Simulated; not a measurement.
Two structures of CH7ClOSi, closed shell, reached by relaxing down either side of one saddle point (PBE0-D4/def2-TZVP). Energies are electronic, without zero-point energy. Computed with an electronic-structure code (basis: def2-TZVPP and def2-QZVPP); correlated methods freeze the cores. Extrapolation: Hartree–Fock as exp(−7.88 √X), correlation as X^−2.97. First:

| atom | x (Å) | y (Å) | z (Å) |
| --- | --- | --- | --- |
| Si1 | -1.1991 | -0.3091 | 0.9165 |
| O2 | 0.1140 | 0.1808 | 0.0331 |
| C3 | 0.6234 | -0.5801 | -1.0483 |
| H4 | -1.4109 | 0.7424 | 1.9339 |
| H5 | -2.3839 | -0.4467 | 0.0288 |
| H6 | -0.9208 | -1.6245 | 1.5510 |
| H7 | 1.0487 | 1.6523 | 0.2687 |
| Cl8 | 1.8280 | 2.6991 | 0.3216 |
| H9 | 1.4791 | -0.0459 | -1.4627 |
| H10 | 0.9528 | -1.5677 | -0.7107 |
| H11 | -0.1314 | -0.7006 | -1.8316 |

Second:

Si1  (-1.252, 0.538, 1.414)
O2  (1.219, -0.536, -0.072)
C3  (0.889, -0.732, -1.429)
H4  (-2.461, 1.022, 2.125)
H5  (-1.654, -0.342, 0.296)
H6  (-0.337, -0.124, 2.364)
H7  (1.551, 0.359, 0.031)
Cl8  (-0.335, 2.228, 0.648)
H9  (1.771, -0.674, -2.078)
H10  (0.465, -1.732, -1.516)
H11  (0.144, -0.008, -1.782)
(Å)

(1) Which bonds change from the first to the second?

(2) Give the saddle point's structure and its height above each. (To be estimated.)

No T1 diagnostic of these runs exceeds 0.011.

Results:

(1) CH₆OSi ([CH3][O][SiH3]) + HCl → SiH₃Cl ([SiH3][Cl]) + CH₄O ([CH3][OH]); bonds formed: Si1–Cl8, O2–H7; bonds broken: Si1–O2, H7–Cl8.

(2) The calculation gives: 78.8 kJ/mol above the first and 75.7 kJ/mol above the second (CCSD(T) at an estimated basis limit (MP2 extrapolated from triple and quadruple zeta, plus CCSD(T) − MP2 in triple zeta)).
```tsv
atom	x (Å)	y (Å)	z (Å)
Si1	-0.9610	0.2705	0.9340
O2	0.6351	0.1156	0.0280
C3	0.8923	-0.8207	-1.0274
H4	-0.9120	0.5377	2.3841
H5	-2.1500	0.6617	0.1484
H6	-1.0429	-1.2365	0.8896
H7	0.8365	1.0868	-0.1442
Cl8	-0.1588	2.5482	0.6051
H9	1.9704	-0.9227	-1.1367
H10	0.4517	-1.7677	-0.7247
H11	0.4388	-0.4730	-1.9560
```

Hydrogen chloride, the by-product of chloride precursors, can attack films and sites by steps of this kind.

Labels in which every atom is bracketed show which atoms are joined, not bond orders.

For scale, one of the runs: CCSD(T)/def2-TZVPP, 244 basis functions (an equivalent command: `dft run in.yaml --threads 4`). Hardware: 4 CPU threads, shared host. Wall time 27 s; peak host memory 4.7 GiB.
